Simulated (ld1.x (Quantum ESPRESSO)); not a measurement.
Wu–Cohen TM dataset for P, scalar-relativistic all-electron reference.

The input file (ld1.x (Quantum ESPRESSO) 7.5):

```
&input
   title='P', zed=15., rel=1, dft='WC', iswitch=3,
   config='[Ne] 3s2 3p3 3d-2',
   nld=3, rlderiv=2.05, eminld=-3.0, emaxld=5.0, deld=0.02
 /
 &inputp
   pseudotype=2, tm=.true., lloc=1,
   nlcc=.true.,
   file_pseudopw='P.UPF', file_wfcaegen='ae.wfc', file_wfcncgen='nc.wfc', file_beta='beta', file_chi='chi'
 /
3
3S  1  0   2.00   0.00  1.65  1.65  0.0
3D  3  2  -2.00   0.30  1.90  1.90  0.0
3P  2  1   3.00   0.00  1.70  1.70  0.0
 &test
   configts(1)='3s2 3p3'
 /
```

Command:

```bash
ld1.x < P.in > P.out
```

Resulting log (shortened: banner, matrices, multipoles, cross overlaps and the repeated all-electron block are left out):

```
Program LD1 v.7.5
     --------------------------- All-electron run ----------------------------

     P
     scalar relativistic calculation

     atomic number is 15.00
     dft =WC   lsd =0 sic =0 latt =0  beta=0.20 tr2=1.0E-14
     Exchange-correlation= WC
                           (   1   4  11   4   0   0   0)
     mesh =1147 r(mesh) = 101.18493 a.u. xmin = -7.00 dx = 0.01250
     1 Ry =  13.60569312 eV, c = 137.03599908

     n l     nl                  e(Ry)          e(Ha)          e(eV)
     1 0     1S 1( 2.00)      -153.0836       -76.5418     -2082.8085
     2 0     2S 1( 2.00)       -12.7659        -6.3829      -173.6883
     2 1     2P 1( 6.00)        -9.1494        -4.5747      -124.4836
     3 0     3S 1( 2.00)        -1.0237        -0.5118       -13.9278
     3 1     3P 1( 3.00)        -0.4026        -0.2013        -5.4780

     final scf error:  2.1E-15 reached in  26 iterations

     Etot =    -683.311305 Ry,    -341.655653 Ha,   -9296.923929 eV

     Ekin =     685.444234 Ry,     342.722117 Ha,    9325.943895 eV
     Encl =   -1630.408237 Ry,    -815.204119 Ha,  -22182.834144 eV
     Eh   =     307.134899 Ry,     153.567450 Ha,    4178.783187 eV
     Exc  =     -45.482201 Ry,     -22.741100 Ha,    -618.816866 eV

     normalization and overlap integrals

     s(1S/1S) =  1.000000  <r> =   0.1037  <r2> =    0.0145  r(max) =   0.0675
     s(2S/2S) =  1.000000  <r> =   0.5204  <r2> =    0.3230  r(max) =   0.4187
     s(2P/2P) =  1.000000  <r> =   0.4854  <r2> =    0.2960  r(max) =   0.3559
     s(3S/3S) =  1.000000  <r> =   1.8955  <r2> =    4.1845  r(max) =   1.5753
     s(3P/3P) =  1.000000  <r> =   2.3651  <r2> =    6.7359  r(max) =   1.8302

     ------------------------ End of All-electron run ------------------------

     --------------------- Generating NC pseudopotential ---------------------

      Generating local pot.: lloc=1, matching radius rcloc =   1.7000

      Computing core charge for nlcc:

       r > 0.99 : true rho core
       r < 0.99 : rho core = a sin(br)/r    a=   4.05  b=   2.73

      Integrated core pseudo-charge :   1.88

      Wfc   3S  rcut= 1.636  Using Troullier-Martins method

      Wfc   3D  rcut= 1.900  Using Troullier-Martins method

     ------------------- End of pseudopotential generation -------------------

     Computing logarithmic derivative in   2.06106
     Computing logarithmic derivative in   2.06106
     Computing the partial wave expansion
     R is outside the sphere for l=    0 j= 0.00
       no projector for channel:   1
     R is outside the sphere for l=    2 j= 0.00

     ---------------------- Testing the pseudopotential ----------------------

     P
     scalar relativistic calculation

     atomic number is 15.00   valence charge is  5.00
     dft =WC   lsd =0 sic =0 latt =0  beta=0.20 tr2=1.0E-14
     mesh =1147 r(mesh) = 101.18493 xmin = -7.00 dx = 0.01250

     n l     nl             e AE (Ry)        e PS (Ry)    De AE-PS (Ry)
     1 0     3S   1( 2.00)       -1.02368       -1.02368        0.00001
     2 1     3P   1( 3.00)       -0.40262       -0.40262        0.00000

     eps = 8.6E-15  iter =  8

     Etot =    -683.311305 Ry,    -341.655653 Ha,   -9296.923929 eV
     Etotps =   -15.123508 Ry,      -7.561754 Ha,    -205.765803 eV

     Ekin =       4.532286 Ry,       2.266143 Ha,      61.664887 eV
     Encl =     -25.037674 Ry,     -12.518837 Ha,    -340.654911 eV
     Ehrt =      10.417660 Ry,       5.208830 Ha,     141.739479 eV
     Ecxc =      -5.473674 Ry,      -2.736837 Ha,     -74.473122 eV
     (Ecc =      -2.257486 Ry,      -1.128743 Ha,     -30.714667 eV)
     Epseu=       0.437895 Ry,       0.218947 Ha,       5.957864 eV

     ---------------------- End of pseudopotential test ----------------------
```

Generation and configuration tests took about 1.2 s on one core of a shared server CPU.

Transferability test of the new file with ld1.x, input:

```
&input
   title='P', zed=15., rel=1, dft='WC', iswitch=2,
   config='[Ne] 3s2 3p3 3d-2'
 /
 &test
   file_pseudo='P.UPF', nconf=8,
   configts(1)='3s2 3p3',
   configts(2)='3s2 3p2',
   configts(3)='3s2 3p1',
   configts(4)='3s2 3p0',
   configts(5)='3s1 3p3',
   configts(6)='3s1 3p4',
   configts(7)='3s0 3p5',
   configts(8)='3s2 3p2.5'
 /
```

```bash
ld1.x < P.test.in > P.test.out
```

Pseudopotential blocks of its output, shortened (energy terms left out):

```
     ---------------------- Testing the pseudopotential ----------------------

     n l     nl             e AE (Ry)        e PS (Ry)    De AE-PS (Ry)
     1 0     3S   1( 2.00)       -1.02368       -1.02368        0.00001
     2 1     3P   1( 3.00)       -0.40262       -0.40262        0.00000

     eps = 7.5E-16  iter =  9

     Etot =    -683.311305 Ry,    -341.655653 Ha,   -9296.923927 eV
     Etotps =   -15.123507 Ry,      -7.561754 Ha,    -205.765800 eV

     ---------------------- End of pseudopotential test ----------------------

          ---------------------- Testing the pseudopotential ----------------------

     n l     nl             e AE (Ry)        e PS (Ry)    De AE-PS (Ry)
     1 0     3S   1( 2.00)       -1.70954       -1.70885       -0.00069
     2 1     3P   1( 2.00)       -1.04355       -1.04299       -0.00056

     eps = 2.7E-15  iter =  6

     Etot =    -682.597893 Ry,    -341.298946 Ha,   -9287.217453 eV
     Etotps =   -14.410265 Ry,      -7.205132 Ha,    -196.061643 eV
     dEtot_ae =       0.713413 Ry
     dEtot_ps =       0.713242 Ry,   Delta E=       0.000170 Ry

     ---------------------- End of pseudopotential test ----------------------

          ---------------------- Testing the pseudopotential ----------------------

     n l     nl             e AE (Ry)        e PS (Ry)    De AE-PS (Ry)
     1 0     3S   1( 2.00)       -2.49523       -2.49291       -0.00233
     2 1     3P   1( 1.00)       -1.78446       -1.78228       -0.00218

     eps = 4.0E-15  iter =  7

     Etot =    -681.191168 Ry,    -340.595584 Ha,   -9268.077993 eV
     Etotps =   -13.004729 Ry,      -6.502364 Ha,    -176.938346 eV
     dEtot_ae =       2.120137 Ry
     dEtot_ps =       2.118779 Ry,   Delta E=       0.001358 Ry

     ---------------------- End of pseudopotential test ----------------------

          ---------------------- Testing the pseudopotential ----------------------

     n l     nl             e AE (Ry)        e PS (Ry)    De AE-PS (Ry)
     1 0     3S   1( 2.00)       -3.35397       -3.34901       -0.00497
     2 1     3P   1( 0.00)       -2.60056       -2.59542       -0.00514  !

     eps = 2.7E-16  iter =  7

     Etot =    -679.004028 Ry,    -339.502014 Ha,   -9238.320438 eV
     Etotps =   -10.821029 Ry,      -5.410515 Ha,    -147.227604 eV
     dEtot_ae =       4.307277 Ry
     dEtot_ps =       4.302478 Ry,   Delta E=       0.004799 Ry

     ---------------------- End of pseudopotential test ----------------------

          ---------------------- Testing the pseudopotential ----------------------

     n l     nl             e AE (Ry)        e PS (Ry)    De AE-PS (Ry)
     1 0     3S   1( 1.00)       -1.76013       -1.75969       -0.00044
     2 1     3P   1( 3.00)       -1.08733       -1.08670       -0.00063

     eps = 3.1E-17  iter =  9

     Etot =    -681.928460 Ry,    -340.964230 Ha,   -9278.109363 eV
     Etotps =   -13.740793 Ry,      -6.870396 Ha,    -186.953010 eV
     dEtot_ae =       1.382845 Ry
     dEtot_ps =       1.382715 Ry,   Delta E=       0.000130 Ry

     ---------------------- End of pseudopotential test ----------------------

          ---------------------- Testing the pseudopotential ----------------------

     n l     nl             e AE (Ry)        e PS (Ry)    De AE-PS (Ry)
     1 0     3S   1( 1.00)       -1.07563       -1.07578        0.00016
     2 1     3P   1( 4.00)       -0.44428       -0.44416       -0.00012

     eps = 7.8E-16  iter =  8

     Etot =    -682.685022 Ry,    -341.342511 Ha,   -9288.402910 eV
     Etotps =   -14.497077 Ry,      -7.248538 Ha,    -197.242776 eV
     dEtot_ae =       0.626283 Ry
     dEtot_ps =       0.626431 Ry,   Delta E=      -0.000147 Ry

     ---------------------- End of pseudopotential test ----------------------

          ---------------------- Testing the pseudopotential ----------------------

     n l     nl             e AE (Ry)        e PS (Ry)    De AE-PS (Ry)
     1 0     3S   1( 0.00)       -1.12310       -1.12350        0.00039
     2 1     3P   1( 5.00)       -0.48253       -0.48232       -0.00021

     eps = 7.6E-15  iter =  7

     Etot =    -682.048998 Ry,    -341.024499 Ha,   -9279.749361 eV
     Etotps =   -13.860607 Ry,      -6.930304 Ha,    -188.583166 eV
     dEtot_ae =       1.262307 Ry
     dEtot_ps =       1.262900 Ry,   Delta E=      -0.000593 Ry

     ---------------------- End of pseudopotential test ----------------------

          ---------------------- Testing the pseudopotential ----------------------

     n l     nl             e AE (Ry)        e PS (Ry)    De AE-PS (Ry)
     1 0     3S   1( 2.00)       -1.35197       -1.35173       -0.00024
     2 1     3P   1( 2.50)       -0.70865       -0.70847       -0.00018

     eps = 9.2E-15  iter =  6

     Etot =    -683.034817 Ry,    -341.517408 Ha,   -9293.162108 eV
     Etotps =   -14.847039 Ry,      -7.423519 Ha,    -202.004250 eV
     dEtot_ae =       0.276489 Ry
     dEtot_ps =       0.276469 Ry,   Delta E=       0.000020 Ry

     ---------------------- End of pseudopotential test ----------------------
```
